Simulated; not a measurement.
Computed with an electronic-structure code on PBE0-D4/def2-TZVP structures; ΔE is electronic, products minus reactants. CBS: MP2 limit from def2 TZ/QZ plus the TZ coupled-cluster correction, frozen cores. This one scheme is used for every species. Functionals use def2-TZVPP. B3LYP here is the variant with VWN-RPA as its local correlation; programs differ in this. HSE06 is defined as in plane-wave codes. One conformer a species, not always the lowest.

Consider the ligand exchange at the Al–C bond: `C=[C]([AlH2])SC` + `NBO` → `OB[NH][AlH2]` + `C=CSC`.

| level | ΔE (kcal/mol) | difference from CCSD(T)/CBS |
| --- | --- | --- |
| LDA (SPW92) | -15.7 | 1.7 |
| PBE-D4 | -15.6 | 1.8 |
| BLYP-D4 | -16.9 | 0.5 |
| r2SCAN-D4 | -17.3 | 0.1 |
| B97M-V | -17.5 | -0.1 |
| PBE0-D4 | -16.0 | 1.4 |
| B3LYP-D4 | -17.2 | 0.2 |
| r2SCANh-D4 | -17.3 | 0.1 |
| r2SCAN0-D4 | -17.3 | 0.1 |
| HSE06-D4 | -16.0 | 1.4 |
| BHLYP-D4 | -17.7 | -0.3 |
| CAM-B3LYP-D4 | -17.9 | -0.5 |
| ωB97X-V | -17.3 | 0.1 |
| ωB97M-V | -17.1 | 0.3 |
| B2PLYP | -18.1 | -0.7 |
| PBE-QIDH | -17.0 | 0.4 |
| PBE | -16.3 | 1.1 |
| revPBE | -16.5 | 0.9 |
| BLYP | -18.2 | -0.8 |
| r2SCAN | -17.4 | 0.0 |
| PBE0 | -16.6 | 0.8 |
| B3LYP | -18.3 | -0.9 |
| r2SCANh | -17.5 | -0.1 |
| r2SCAN0 | -17.5 | -0.1 |
| HSE06 | -16.6 | 0.8 |
| BHLYP | -18.9 | -1.5 |
| CAM-B3LYP | -18.6 | -1.2 |
| LC-ωPBE | -17.2 | 0.2 |
| HF/def2-SVP | -19.4 | -2.0 |
| MP2/def2-SVP | -17.8 | -0.4 |
| CCSD/def2-SVP | -18.5 | -1.1 |
| CCSD(T)/def2-SVP | -18.1 | -0.7 |
| CCSD/def2-TZVPP | -18.2 | -0.8 |
| CCSD(T)/def2-TZVPP | -17.7 | -0.3 |
| HF/def2-QZVPP | -20.0 | -2.6 |
| MP2/def2-QZVPP | -17.3 | 0.1 |
| SCS-MP2/def2-QZVPP | -18.0 | -0.6 |
| HF/CBS(def2) | -20.0 | -2.6 |
| MP2/CBS(def2) | -17.1 | 0.3 |
| CCSD/CBS(def2) | -17.9 | -0.5 |
| CCSD(T)/CBS | -17.4 | 0 |

Task: What do rigid-rotor, harmonic-oscillator terms from PBE0-D4/def2-TZVP frequencies (298.15 K, 1 bar) make of the CCSD(T)/CBS value? (Estimate.)

Result: The calculation gave: ΔZPE = +0.3 kcal/mol, ΔH = -17.4 kcal/mol, ΔS = -7 J/(mol·K), ΔG = -16.9 kcal/mol. Modes under 50 cm⁻¹ make the entropy rough.

Largest T1 diagnostic among the species: 0.012.

The D4 term adds +1.1 kcal/mol with B3LYP and +0.6 kcal/mol with PBE0; it sums over pairs of atoms, weighted by their polarisabilities, and B3LYP, whose exchange is more repulsive, gets the larger term. In def2-TZVPP, CCSD(T) changes the Hartree–Fock value by +2.1 kcal/mol (the triples alone add +0.5 kcal/mol) and MP2 changes it by +2.4 kcal/mol. Leaving LDA and LC-ωPBE aside and taking each functional with its dispersion term where it has one, the values, not all of them listed here, spread over 2.5 kcal/mol, from B2PLYP to revPBE-D4.

CCSD(T)/CBS has its own doubt, a few kJ/mol and more with outer-core shells, so smaller differences from it don't rank the levels.

Wall-clock times of runs on species here (7 to 12 atoms): revPBE-D4/def2-TZVPP single point (4 runs), 1.8 to 2.6 s each on 2 to 4 threads; CCSD(T)/def2-SVP single point (4 runs), 1.8 to 6 s each on 2 to 4 threads; HSE06-D4/def2-TZVPP single point, 3.8 s on 2 threads; r2SCANh-D4/def2-TZVPP single point (4 runs), 2.7 to 7 s each on 2 to 4 threads; wB97M-V/def2-TZVPP single point (4 runs), 5 to 18 s each on 2 to 4 threads; PBE0-D4/def2-TZVP vibrational analysis (4 runs), 62 s to 3.4 min each on 2 to 4 threads. They ran on Arm Neoverse V1 or Arm Neoverse V2 (where recorded). Some hosts were shared with other jobs. The program was a development build.
